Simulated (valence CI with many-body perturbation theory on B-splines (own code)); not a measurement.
Valence orbitals of Cn¹⁰⁷⁺

Level of theory: relativistic CI+MBPT: three valence electrons over a frozen Dirac-Fock core [He], a basis of 11 s, 11 p, 10 d, 8 f, 5 g, 2 h functions for each j, with the one-electron correlation potential Σ1 (screened to all orders), the two-electron term Σ2, the three-electron term Σ3, Breit, model QED; selected single and double excitations, second order for the rest, scaled by the run's own slope (own B-spline code, finite nucleus).

No measured spectrum was set against this ion. As an estimate, large intervals hold to a few tenths of a per cent, small ones and those within an open d or f shell to about a per cent. The start configuration was taken from a lighter ion of the sequence.

These are the spectroscopic orbitals of the CI (the correlating ones are not listed), shaped by the core and the other valence electrons. h is the expectation value of the core's Dirac-Fock operator, without the valence repulsion; Σ1 is computed up to l = 3 at one energy for each symmetry, that of its lowest orbital but kept below the first core excitation, so for empty shells it is not the orbital's own correlation shift; Breit and QED include the response of the core.

| Orbital | h (hartree) | Σ1 (cm⁻¹) | Breit (cm⁻¹) | QED (cm⁻¹) | ⟨r⟩ (bohr) |
| --- | --- | --- | --- | --- | --- |
| 2s1/2 | -2026.1 | -2590 | 603402 | 885427 | 0.03918 |
| 3s1/2 | -844.49 | -729 | 159203 | 246997 | 0.09664 |
| 4s1/2 | -453.55 | -290 | 60165 | 97976 | 0.1822 |
| 5s1/2 | -281.22 | -143 | 29205 | 48028 | 0.2954 |
| 6s1/2 | -190.92 | -80.0 | 16288 | 26923 | 0.4365 |
| 7s1/2 | -137.93 | -49.2 | 9985 | 16553 | 0.6052 |
| 2p1/2 | -2015.8 | -11177 | 1272031 | 223645 | 0.03022 |
| 3p1/2 | -842.06 | -2799 | 309437 | 46366 | 0.08806 |
| 4p1/2 | -452.64 | -1086 | 110740 | 17499 | 0.1738 |
| 5p1/2 | -280.78 | -527 | 53179 | 8424 | 0.2873 |
| 6p1/2 | -190.68 | -294 | 29497 | 4682 | 0.4285 |
| 7p1/2 | -137.78 | -180 | 18026 | 2866 | 0.5975 |
| 2p3/2 | -1581.4 | -2380 | 214716 | 166318 | 0.04270 |
| 3p3/2 | -712.59 | -636 | 66641 | 44553 | 0.1066 |
| 4p3/2 | -399.26 | -257 | 44433 | 18056 | 0.1987 |
| 5p3/2 | -254.03 | -129 | 22522 | 9029 | 0.3188 |
| 6p3/2 | -175.47 | -73.3 | 12919 | 5143 | 0.4667 |
| 7p3/2 | -128.33 | -45.7 | 8082 | 3204 | 0.6421 |
| 3d3/2 | -711.67 | -253 | 8329 | 4401 | 0.08861 |
| 4d3/2 | -398.86 | -117 | 4710 | 2997 | 0.1810 |
| 5d3/2 | -253.83 | -61.9 | 2093 | 1757 | 0.3012 |
| 6d3/2 | -175.35 | -36.3 | 1268 | 1077 | 0.4493 |
| 7d3/2 | -128.26 | -23.0 | 818 | 699 | 0.6250 |
| 3d5/2 | -684.56 | -160 | 2229 | 13564 | 0.09399 |
| 4d5/2 | -387.27 | -72.8 | 1289 | 6652 | 0.1876 |
| 5d5/2 | -247.88 | -38.4 | 646 | 3596 | 0.3093 |
| 6d5/2 | -171.92 | -22.5 | 395 | 2133 | 0.4589 |
| 7d5/2 | -126.1 | -14.3 | 257 | 1362 | 0.6360 |
| 4f5/2 | -387.22 | -15.8 | 45.1 | -1243 | 0.1602 |
| 5f5/2 | -247.86 | -9.3 | 37.9 | -557 | 0.2819 |
| 6f5/2 | -171.9 | -5.8 | 19.5 | -296 | 0.4316 |
| 7f5/2 | -126.09 | -3.8 | 13.8 | -176 | 0.6089 |
| 4f7/2 | -381.88 | -13.2 | 13.6 | 1353 | 0.1637 |
| 5f7/2 | -245.1 | -7.6 | 11.5 | 766 | 0.2860 |
| 6f7/2 | -170.3 | -4.7 | 5.9 | 467 | 0.4363 |
| 7f7/2 | -125.08 | -3.0 | 4.2 | 303 | 0.6143 |
| 5g7/2 | -245.1 |  | 0.2 | -444 | 0.2490 |
| 6g7/2 | -170.3 |  | 0.2 | -256 | 0.3994 |
| 7g7/2 | -125.08 |  | 0.1 | -161 | 0.5775 |
| 5g9/2 | -243.5 |  | 0.1 | 354 | 0.2517 |
| 6g9/2 | -169.37 |  | 0.1 | 209 | 0.4023 |
| 7g9/2 | -124.5 |  | 0.0 | 133 | 0.5808 |
| 6h9/2 | -169.37 |  |  |  | 0.3560 |
| 6h11/2 | -168.76 |  |  |  | 0.3582 |

Among the shells of the start configuration 2s2 2p1, Σ1 is largest in size for 2p1/2, where it is 0.0025 % of h.

Lowest root of each symmetry, sizes in configuration state functions:

| J | Parity | Roots | Reference | Variational | Second order | Change by selected CI (cm⁻¹) | Change by second order (cm⁻¹) |
| --- | --- | --- | --- | --- | --- | --- | --- |
| 1/2 | even | 31 | 82 | 16259 | 9086 | -50282 | 0 |
| 3/2 | even | 36 | 120 | 27579 | 25075 | -25201 | 0 |
| 5/2 | even | 31 | 121 | 31928 | 39592 | -25646 | -1 |
| 7/2 | even | 18 | 89 | 26567 | 36629 | -15629 | -4 |
| 9/2 | even | 11 | 60 | 18268 | 29174 | -15642 | -4 |
| 11/2 | even | 4 | 26 | 8467 | 12975 | -13944 | 0 |
| 13/2 | even | 2 | 10 | 5817 | 8023 | -15280 | -2 |
| 1/2 | odd | 30 | 80 | 15999 | 8622 | -44500 | 0 |
| 3/2 | odd | 36 | 122 | 26059 | 26629 | -28427 | 0 |
| 5/2 | odd | 29 | 116 | 30530 | 37699 | -21791 | -1 |
| 7/2 | odd | 20 | 92 | 27501 | 39350 | -18460 | -3 |
| 9/2 | odd | 9 | 55 | 14616 | 23965 | -9506 | -8 |
| 11/2 | odd | 4 | 29 | 7414 | 14693 | -15312 | -3 |

Time and hardware: the calculation behind this needed 1.7 min of wall time on one thread of Arm Neoverse V1. The host was shared with other jobs, which can slow a run.
